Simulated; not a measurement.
Computed order of ionisation of meitnerium. At each step one electron was removed from each of the four highest sub-shells of the ion before, moves of one valence electron (up to charge 6) and the configuration listed by NIST were tried, and the lowest configuration was kept. Level of theory: Dirac Kohn-Sham, relativistic LDA (MacDonald-Vosko exchange, VWN5 correlation), spin-unpolarised, spherical densities, finite nucleus; Fermi nuclear charge, rms radius of each element as measured or else 0.836 A^(1/3) + 0.57 fm (a radial shooting solver on a logarithmic mesh with Libxc functionals). Sub-shells are occupied by j as written (lower j first in brackets).

| species | lowest configuration found | NIST configuration | margin to the next tried (eV) | IE (eV) | NIST IE (eV) | kind |
|---|---|---|---|---|---|---|
| Mt14+ | [Hg] 5f(5/2: 6, 7/2: 7) 6p(1/2: 2, 3/2: 0) | differs (not computed) | 5.456 | 296.49 | 318 | theory |
| Mt15+ | [Hg] 5f(5/2: 6, 7/2: 6) 6p(1/2: 2, 3/2: 0) | differs (not computed) | 5.630 | 324.94 | 346 | theory |
| Mt16+ | [Hg] 5f(5/2: 6, 7/2: 5) 6p(1/2: 2, 3/2: 0) | differs (not computed) | 5.807 | 354.07 | 386 | theory |
| Mt17+ | [Hg] 5f(5/2: 6, 7/2: 4) 6p(1/2: 2, 3/2: 0) | differs (not computed) | 5.986 | 383.85 | 406 | theory |
| Mt18+ | [Hg] 5f(5/2: 6, 7/2: 3) 6p(1/2: 2, 3/2: 0) | differs (not computed) | 3.843 | 413.76 | 445 | theory |
| Mt19+ | [Hg] 5f(5/2: 6, 7/2: 3) 6p(1/2: 1, 3/2: 0) | - | 0.499 | 437.68 | - |  |
| Mt20+ | [Hg] 5f(5/2: 6, 7/2: 3) | - | 3.099 | 467.64 | - |  |
| Mt21+ | [Hg] 5f(5/2: 6, 7/2: 2) | - | 6.543 | 499.55 | - |  |
| Mt22+ | [Hg] 5f(5/2: 6, 7/2: 1) | - | 6.732 | 532.05 | - |  |
| Mt23+ | [Hg] 5f(5/2: 6, 7/2: 0) | - | 6.923 | 572.23 | - |  |
| Mt24+ | [Hg] 5f(5/2: 5, 7/2: 0) | - | 15.041 | 606.25 | - |  |
| Mt25+ | [Hg] 5f(5/2: 4, 7/2: 0) | - | 10.169 | 640.84 | - |  |
| Mt26+ | [Hg] 5f(5/2: 3, 7/2: 0) | - | 5.137 | 675.92 | - |  |
| Mt27+ | [Xe] 4f14 5d10 5f(5/2: 3, 7/2: 0) 6s1 | - | 0.054 | 702.85 | - |  |

Reference values: NIST Atomic Spectra Database (exp. = measured, semi-emp. = semi-empirical, theory = theoretical value adopted there). Spin polarisation and multiplet splitting are left out, so open shells lie too high by an amount that depends on their filling.

Beside tabulated values, note that spin-unpolarised runs miss the spin-polarisation part of the exchange energy of open shells.

Time and hardware: 15 timed runs behind this took 0.12 to 0.21 s of wall time each (median 0.14 s), on one thread (processor not recorded).
